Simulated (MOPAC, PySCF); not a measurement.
Constitutional and geometric isomers with formula C2H8OSi. Isolated molecules, 0 K electronic values unless said otherwise. One relaxed conformer stands for each flexible species; it need not be the lowest. Strings in code marks are SMILES.

Quantity: vertical ionisation energy (energy after one electron is removed minus that of the parent at the parent's geometry), in eV.

Level 1: r2SCAN-D4/def2-TZVP (PySCF)
Level 2: PBE/6-31G* // r2SCAN-D4/def2-TZVP (PySCF)
Level 3: minus the HOMO energy of PM6 // r2SCAN-D4/def2-TZVP (MOPAC)
Level 4: HF/6-31G* // r2SCAN-D4/def2-TZVP (PySCF)

```csv
species,level 2,level 3,level 4
"`C[SiH2]CO` (C–Si–C–O torsion 173°, Si–C–O–H torsion -54°)",9.16,9.53,9.05
```

### Question
What does level 1 give for each?

### Answer

- `C[SiH2]CO` (C–Si–C–O torsion 173°, Si–C–O–H torsion -54°): 9.52
